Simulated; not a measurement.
Reactions of CH$_{8}$Ge$_{2}$, SMILES `[GeH3][CH2][GeH3]`.

Computed with an electronic-structure code on PBE0-D4/def2-TZVP structures; ΔE is electronic, products minus reactants. CCSD(T)/CBS is the MP2 limit (def2-TZVPP, def2-QZVPP) plus CCSD(T) − MP2 in def2-TZVPP, frozen cores. This one scheme is used for every species, atoms too. For atomizations the MP2-based limit and the directly extrapolated one differ by several kJ/mol either way, and by 10 to 25 for some Ge, Se and Sn compounds, so smaller differences from it don't rank the levels. Functionals use def2-TZVPP. B3LYP here is the variant with VWN-RPA as its local correlation; programs differ in this. No spin–orbit coupling; open shells (•) take unrestricted orbitals. Spin–orbit coupling would lower the free atoms: a little for C; clearly for Ge. For Ge, Mg outer-core shells are correlated without core-valence functions, so the limit isn't a true one: a few kJ/mol of doubt a bond, and 10 to 20 or more in all where bonds break to atoms. Scalar relativity is left out up to krypton. Each species was taken in one conformer, which may not be the lowest.

| reaction | CCSD/CBS(def2) (kJ/mol) | ωB97M-V (kJ/mol) | ωB97X-V (kJ/mol) | B3LYP-D4 (kJ/mol) |
| --- | --- | --- | --- | --- |
| `[GeH3][CH2][GeH3]` → C• + 2 Ge• + 8 H• | 3245 | 3237 | 3277 | 3237 |
| `[GeH3][CH2][GeH3]` + `CC=N` → `C/C=[N]\[GeH3]` + `[CH3][GeH3]` | 0 | -3 | -4 | -9 |
| `[GeH3][CH2][GeH3]` + `BNC=C` → `B[N]([GeH3])C=C` + `[CH3][GeH3]` | -8 | -8 | -9 | -10 |
| `[GeH3][CH2][GeH3]` → `[CH3][GeH3]` + `[GeH2]` | 155 | 147 | 161 | 137 |
| `[GeH3][CH2][GeH3]` + H₂ → `[CH3][GeH3]` + GeH₄ | -33 | -36 | -37 | -38 |
| `[GeH3][CH2][GeH3]` → `[CH2][GeH3]`• + `[GeH3]`• | 346 | 344 | 350 | 326 |
| `[GeH3][CH2][GeH3]` + `NC=O` → `O=C[NH][GeH3]` + `[CH3][GeH3]` | -26 | -27 | -29 | -29 |
| `[GeH3][CH2][GeH3]` + `O[SiH2][SiH3]` → `O[SiH]([SiH3])[GeH3]` + `[CH3][GeH3]` | -27 | -30 | -30 | -36 |
| `[GeH3][CH2][GeH3]` + `BC(=C)O` → `BC(=C)[O][GeH3]` + `[CH3][GeH3]` | -26 | -30 | -32 | -35 |
| `[GeH3][CH2][GeH3]` + `[F][Mg][Cl]` → `[F][GeH2][CH2][GeH3]` + `[MgH][Cl]` | 113 | 102 | 101 | 105 |

**Question.** Give the CCSD(T)/CBS values in the same order. (Best estimate.)

**Answer.** The program gave: 3276, 0, -10, 161, -28, 357, -26, -27, -26, 113 kJ/mol.

Largest T1 diagnostic: 0.016, for `NC=O`.

Wall-clock times of runs on species here (2 to 13 atoms): PBE0-D4/def2-TZVPP single point (20 runs), 0.05 to 15 s each on 2 to 4 threads, plus one NVIDIA H100 GPU for one of the runs; wB97X-V/def2-TZVPP single point (20 runs), 0.15 to 32 s each on 2 to 4 threads, plus one NVIDIA H100 GPU for one of the runs; PBE0-D4/def2-TZVP relaxation (20 runs), 0.15 s to 2.1 min each on 2 to 4 threads, plus one NVIDIA H100 GPU for 2 of the runs; PBE0-D4/def2-TZVP vibrational analysis (15 runs), 0.15 s to 6.5 min each on 2 to 4 threads. They ran on various AMD EPYC, Arm Neoverse and Intel Xeon processors (where recorded). Some hosts and some GPUs were shared, so the times are rough. The program was a development build.
